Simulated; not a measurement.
A set of 12 reactions (redistribution), with CCSD(T)/CBS values in kJ/mol:

```json
{"reaction": "`[CH3][Mg][NH2]` + `[NH2][GaH2]` → `[CH3][MgH]` + `[NH2][GaH][NH2]`", "ΔE": "23.2"}
{"reaction": "`C=N[Si](N)(O)F` + `CBCl` → `N[Si](O)(F)Cl` + `C=NBC`", "ΔE": "-61.1"}
{"reaction": "`C[O][Sn]([F])([F])[O]C` + `[CH3][In]([F])[c]1ccccc1` → `C[O][Sn]([F])([F])[c]1ccccc1` + `C[O][In]([CH3])[F]`", "ΔE": "-29.2"}
{"reaction": "`[OH][Ge]([OH])([SiH3])[GeH3]` + `[F][In]([Cl])[Cl]` → `[F][In]([Cl])[GeH3]` + `[OH][Ge]([OH])([SiH3])[Cl]`", "ΔE": "-41.1"}
{"reaction": "`C[BH][AlH][AlH2]` + `C[SiH2][SiH](O)Cl` → `C[SiH2][AlH][AlH2]` + `CB[SiH](O)Cl`", "ΔE": "-15.0"}
{"reaction": "`[BH2][AlH][O]C` + `C[O][GeH2][Cl]` → `C[O][AlH][O]C` + `[BH2][GeH2][Cl]`", "ΔE": "-134.9"}
{"reaction": "`C=C[SiH2]O[SiH](F)F` + `C[SiH2][SiH2]F` → `C[SiH2][SiH](F)F` + `C=C[SiH2]O[SiH2]F`", "ΔE": "16.6"}
{"reaction": "`F[SiH2]O[SiH2]Cl` + `O[SiH](O)/C=[CH]\\[GeH3]` → `O[SiH](O)/C=C\\[SiH2]Cl` + `F[SiH2][O][GeH3]`", "ΔE": "59.5"}
{"reaction": "`[CH3][AlH][GeH2][CH3]` + `NCC[SiH2]F` → `[CH3][AlH][CH2][SiH2]F` + `[CH3][GeH2][CH2]N`", "ΔE": "-14.7"}
{"reaction": "`COCBF` + `[CH3][Y]([OH])[F]` → `CBCOC` + `[OH][Y]([F])[F]`", "ΔE": "-125.7"}
{"reaction": "`[CH3][SnH]([OH])[F]` + `CC[Si](N)(N)F` → `[CH3][SnH]([CH3])[OH]` + `N[Si](N)(F)CF`", "ΔE": "146.0"}
{"reaction": "`[NH2][Al]([F])[Br]` + `[TeH][SiH]1CO1` → `[NH2][Al]([F])[TeH]` + `Br[SiH]1CO1`", "ΔE": "15.8"}
```

Program: an electronic-structure code. Geometries: PBE0-D4/def2-TZVP. ΔE: electronic, gas phase. CCSD(T)/CBS is the MP2 limit (def2-TZVPP, def2-QZVPP) plus CCSD(T) − MP2 in def2-TZVPP, frozen cores. This one scheme is used for every species. Double bonds are as drawn, so ΔE can hold a change between cis and trans. Functionals use def2-TZVPP. B3LYP here is the variant with VWN-RPA as its local correlation; programs differ in this. Elements past krypton have def2 core potentials. For Br, Ga, Ge, In, Mg, Sn, Te, Y outer-core shells are correlated without core-valence functions, which leaves a few kJ/mol of doubt a bond. Scalar relativity is left out up to krypton. Each species was taken in one conformer, which may not be the lowest.

**Question.** Give the mean, mean absolute and largest difference (level minus CCSD(T)/CBS, kJ/mol) for: PBE-D4, B3LYP-D4, ωB97M-V, PBE, PBE0, HF/def2-TZVPP, MP2/def2-TZVPP, SCS-MP2/def2-TZVPP, CCSD/def2-TZVPP, CCSD(T)/def2-TZVPP, HF/def2-QZVPP, HF/CBS(def2), MP2/CBS(def2), CCSD/CBS(def2). (Best estimate.)

**Answer.** The calculation gave: 
| level | mean | mean absolute | largest |
| --- | --- | --- | --- |
| PBE-D4 | -2.2 | 4.7 | -16.8 |
| B3LYP-D4 | -1.9 | 3.0 | -8.5 |
| ωB97M-V | -1.6 | 2.1 | -5.2 |
| PBE | -2.3 | 5.2 | -17.5 |
| PBE0 | -1.7 | 3.5 | -10.9 |
| HF/def2-TZVPP | 1.5 | 3.6 | 13.9 |
| MP2/def2-TZVPP | -0.8 | 2.1 | -7.2 |
| SCS-MP2/def2-TZVPP | -0.1 | 2.3 | 4.8 |
| CCSD/def2-TZVPP | 0.6 | 2.4 | 9.2 |
| CCSD(T)/def2-TZVPP | 0.6 | 2.5 | 9.8 |
| HF/def2-QZVPP | 1.6 | 3.1 | 13.6 |
| HF/CBS(def2) | 1.6 | 3.1 | 13.6 |
| MP2/CBS(def2) | -1.4 | 3.0 | -7.1 |
| CCSD/CBS(def2) | 0.0 | 0.7 | -1.7 |

The largest T1 diagnostic in the set is 0.016, for `C[O][In]([CH3])[F]` (customary mark 0.02).

CCSD(T)/CBS is a level of theory with its own doubt, and the functionals carry their triple-zeta basis error, so these figures describe this set and don't rank the functionals.

Wall times of runs on species here (4 to 19 atoms): PBE-D4/def2-TZVPP single point (48 runs), 0.4 to 11 s each on 2 to 4 threads, plus one NVIDIA H100 GPU for 9 of the runs; B3LYP-D4/def2-TZVPP single point (48 runs), 0.6 to 18 s each on 2 to 4 threads, plus one NVIDIA H100 GPU for 9 of the runs; wB97M-V/def2-TZVPP single point (48 runs), 1.4 to 35 s each on 2 to 4 threads, plus one NVIDIA H100 GPU for 9 of the runs; MP2/def2-QZVPP single point (43 runs), 4.2 to 75 s each on 2 to 4 threads, plus one NVIDIA H100 GPU for 8 of the runs; CCSD(T)/def2-QZVPP single point (5 runs), 4.6 s to 3.9 min each on 2 to 4 threads, plus one NVIDIA H100 GPU for 3 of the runs; PBE0-D4/def2-TZVP vibrational analysis (33 runs), 11 s to 5.9 min each on 2 to 4 threads, plus one NVIDIA H100 GPU for 2 of the runs. They ran on various AMD EPYC, Arm Neoverse and Intel Xeon processors (where recorded). Some hosts and some GPUs were shared, and the program was a development build.
